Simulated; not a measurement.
Reactions of C4H4O (`CC#CC=O`).

Isolated molecules relaxed with PBE0-D4/def2-TZVP; ΔE leaves out vibrations. CCSD(T)/CBS adds triple-zeta CCSD(T) − MP2 to the extrapolated MP2 energy (def2 sets, frozen cores). This one scheme is used for every species. DFT in def2-TZVPP. For As, Ge outer-core shells are correlated without core-valence functions, which leaves a few kJ/mol of doubt a bond. Scalar relativity is left out up to krypton. One conformer a species, not always the lowest.

```
                                              reaction  B2PLYP (kJ/mol)  CCSD/CBS(def2) (kJ/mol)  HF/CBS(def2) (kJ/mol)
                 `CC#CC=O` + `OBS` → `CSBO` + `C#CC=O`               46                       41                     49
               `CC#CC=O` + `OC=S` → `CC#COC=S` + `C=O`              112                      111                    106
`CC#CC=O` + `[SiH3][AsH2]` → `C[AsH][SiH3]` + `C#CC=O`               25                       20                     30
    `CC#CC=O` + `[OH][GeH3]` → `CC#C[O][GeH3]` + `C=O`               86                       85                     74
                 `CC#CC=O` + `OCF` → `O=COCF` + `C#CC`              -29                      -31                    -40
                  `CC#CC=O` + CH₃OH → `O=CCO` + `C#CC`               -6                      -15                    -13
```

(1) Give the CCSD(T)/CBS values in the same order. (Best estimate.)

Largest T1 diagnostic: 0.018, for `OC=S`.

Answers

(1) Computed: 40, 112, 19, 87, -31, -13 kJ/mol.

Wall-clock times of runs on species here (4 to 11 atoms): PBE0-D4/def2-TZVPP single point (16 runs), 0.35 to 3.5 s each; PBE0-D4/def2-TZVP vibrational analysis (13 runs), 4 s to 2.3 min each. They ran on 2 to 4 threads of various AMD EPYC, Arm Neoverse and Intel Xeon processors (where recorded). Some hosts were shared, and the program was a development build.
